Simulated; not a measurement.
# A barrier at the coupled-cluster level

Start structure (Al$_{2}$H$_{5}$O$_{5}$, doublet), relaxed at PBE0-D4/def2-TZVP:

Al1  (-0.267, -0.610, -0.069)
O2  (0.743, 0.131, -1.212)
Al3  (1.027, 1.637, -0.345)
O4  (-0.018, 0.728, 1.088)
O5  (0.004, 3.001, -0.627)
O6  (-1.674, -1.566, -0.084)
H7  (1.664, -2.045, -0.020)
O8  (0.854, -2.071, 0.509)
H9  (-0.631, 1.185, 1.663)
H10  (0.392, 3.846, -0.849)
H11  (-2.518, -1.311, -0.449)
H12  (0.423, -2.927, 0.394)
(Å)

The step: Al₂H₅O₅ ([OH][Al]1[O][Al]([OH])([OH2])[OH]1) → Al₂H₅O₅ ([OH][Al]1[OH][Al]([OH])([OH])[OH]1); bonds formed: O2–H7; dative contacts that become bonds: Al1–O8; bonds broken: H7–O8; bonds weakened to dative contacts: Al1–O2. Basis: def2-TZVPP and def2-QZVPP; cores frozen in the correlated methods; orbitals are unrestricted. Extrapolation: Hartree–Fock as exp(−7.88 √X), correlation as X^−2.97. Energies below are by CCSD(T) at an estimated basis limit (MP2 extrapolated from triple and quadruple zeta, plus CCSD(T) − MP2 in triple zeta).

Question: What are the electronic barrier and the energy of the step, from the start structure to the end structure? (An estimate is asked for; the value comes from the calculation.)

Answer: Computed: Barrier 0.281 eV; step energy -1.103 eV (downhill); reverse barrier, their difference, 1.384 eV. Barrier and step energy count from the start structure, the reverse barrier from the end structure.

The saddle point: One imaginary mode of 850i cm⁻¹.
```tsv
pair	start (Å)	saddle (Å)	end (Å)
Al1–O8	1.93	1.86	1.70
O2–H7	2.65	1.38	0.96
Al1–O2	1.70	1.77	1.84
H7–O8	0.97	1.13	3.06
```

Zero-point energy (harmonic, PBE0-D4): ZPE is 1.967 eV at the start and 1.871 eV at the saddle, so the barrier goes from 0.281 to 0.185 eV.

The T1 diagnostic stays at or below 0.015. ⟨S²⟩ of the unrestricted Hartree–Fock references: 0.75 (a pure state has 0.75).

Labels in which every atom is bracketed show which atoms are joined, not bond orders.

For scale, one of the runs: CCSD(T)/def2-TZVPP, 309 basis functions, launched by `dft run in.yaml --threads 4 --pin off --events-out ev --progress --plain --max-ram 46080MiB --backend cuda --devices 0, --max-vram 37GiB`. The run took 19 s on 4 CPU threads of an AMD EPYC 7R13 and a share of one NVIDIA H100 (shared host), with 1.4 GiB of host memory at its peak.
